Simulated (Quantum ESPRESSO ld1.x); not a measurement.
Species: Pa. Configuration: [Hg] 5f2 6p5.5 6d1.5 7s2 (fractional occupations, a model configuration). Calculated with ld1.x of Quantum ESPRESSO 7.5: scalar-relativistic Kohn-Sham, PBEsol, spin-unpolarised, spherical densities, point nucleus.

Unscreened Slater integrals over Kohn-Sham orbitals (eV).

| integral | value |
|---|---|
| F0(6d,6d) | 7.7347 |
| F2(6d,6d) | 3.9538 |
| F4(6d,6d) | 2.5827 |
| F0(6d,5f) | 9.6116 |
| F2(6d,5f) | 3.2870 |
| F4(6d,5f) | 1.8044 |
| G1(6d,5f) | 2.3630 |
| G3(6d,5f) | 1.6390 |
| G5(6d,5f) | 1.1997 |
| F0(6d,7s) | 6.6648 |
| G2(6d,7s) | 2.6443 |
| F0(6d,6p) | 9.3981 |
| F2(6d,6p) | 4.1268 |
| G1(6d,6p) | 4.2490 |
| G3(6d,6p) | 2.6493 |
| F0(6d,6s) | 9.7459 |
| G2(6d,6s) | 1.9633 |
| F0(5f,5f) | 16.029 |
| F2(5f,5f) | 7.7411 |
| F4(5f,5f) | 4.9692 |
| F6(5f,5f) | 3.6166 |
| F0(5f,7s) | 7.6014 |
| G3(5f,7s) | 0.61541 |
| F0(5f,6p) | 14.164 |
| F2(5f,6p) | 6.6309 |
| G2(5f,6p) | 4.9668 |
| G4(5f,6p) | 3.5617 |
| F0(5f,6s) | 16.037 |
| G3(5f,6s) | 5.4304 |
| F0(7s,7s) | 6.0778 |
| F0(7s,6p) | 7.4797 |
| G1(7s,6p) | 0.70790 |
| F0(7s,6s) | 7.6429 |
| G0(7s,6s) | 0.29273 |
| F0(6p,6p) | 13.222 |
| F2(6p,6p) | 7.2187 |
| F0(6p,6s) | 14.447 |
| G1(6p,6s) | 9.0012 |
| F0(6s,6s) | 16.261 |

Derived for the open shells (J is the average intra-shell exchange parameter used in DFT+U). 5f: F4/F2 = 0.642, F6/F2 = 0.467, J = (286 F2 + 195 F4 + 250 F6)/6435 = 0.6351 eV. 6p: J = F2/5 = 1.444 eV. 6d: Racah B = F2/49 - 5 F4/441 = 0.05141 eV, C = 35 F4/441 = 0.2050 eV, C/B = 3.99, F4/F2 = 0.653, J = (F2 + F4)/14 = 0.4669 eV.

Timing: the run behind this needed 0.97 s (wall time) on one thread (processor not recorded).
